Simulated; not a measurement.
Values are calculated unless marked as measured or tabulated.
Pu30+, configuration [Kr] 4d10 4f14 5s2 5p2.

Level of theory: scalar-relativistic Kohn-Sham, PBEsol, spin-polarised, spherical densities, finite nucleus; open shells are filled with parallel spins first (spin-orbit coupling, left out, can overturn this in heavy ions); Fermi nuclear charge, rms radius 5.8948 fm (a radial shooting solver on a logarithmic mesh with Libxc functionals).

Energy parts (hartree):
part                       energy
total                 -29148.1110
kinetic                34605.5403
electron-nucleus      -72007.1593
Hartree                 8703.3692
exchange-correlation    -449.8613

Orbitals (lengths in bohr, moments of r in powers of bohr; r(max) is where P^2 peaks; r(90%) holds 90 % of the orbital's charge):
orbital  occ.  eigenvalue (hartree)  r(90%)    r(max)      <r^2>      <r>
1s up       1             -4520.620  0.0246  0.007820  0.0002465  0.01323
1s down     1             -4520.593  0.0246  0.007820  0.0002465  0.01323
2s up       1             -878.0988  0.0868   0.04674   0.003669  0.05549
2s down     1             -878.0838  0.0868   0.04674   0.003669  0.05549
2p up       3             -730.2265  0.0851   0.04015   0.003315  0.05198
2p down     3             -730.2047  0.0851   0.04015   0.003315  0.05198
3s up       1             -246.2047   0.210    0.1323    0.02345   0.1431
3s down     1             -246.1875   0.210    0.1323    0.02345   0.1431
3p up       3             -205.3104   0.221    0.1356    0.02532   0.1477
3p down     3             -205.2915   0.221    0.1356    0.02532   0.1477
3d up       5             -170.9650   0.208    0.1108    0.02108   0.1344
3d down     5             -170.9467   0.208    0.1108    0.02108   0.1344
4s up       1             -85.54884   0.439    0.2934     0.1064   0.3073
4s down     1             -85.51907   0.439    0.2934     0.1064   0.3072
4p up       3             -72.05875   0.476    0.3140     0.1239   0.3306
4p down     3             -72.02532   0.476    0.3140     0.1238   0.3304
4d up       5             -58.91185   0.501    0.3158     0.1328   0.3403
4d down     5             -58.87309   0.500    0.3157     0.1325   0.3399
4f up       7             -45.21280   0.504    0.2709     0.1255   0.3293
4f down     7             -45.17186   0.503    0.2708     0.1250   0.3287
5s up       1             -40.00723   0.827    0.5849     0.3921   0.5936
5s down     1             -39.80510   0.826    0.5836     0.3911   0.5926
5p up       2             -35.10940   0.899    0.6365     0.4625   0.6437
5p down     0             -34.89178   0.900    0.6353     0.4623   0.6434
5d up       0             -29.93163   0.976    0.6828     0.5369   0.6913
5d down     0             -29.71610   0.977    0.6822     0.5380   0.6919
6s up       0             -23.42819    1.35     1.018      1.076   0.9842
6s down     0             -23.30866    1.35     1.018      1.080   0.9858

The highest occupied level is 5p up at -955.38 eV. The density falls to 0.001 e/bohr^3 at r = 1.38 bohr.

Time and hardware: the run behind this took 0.25 s of wall time on one thread (processor not recorded).
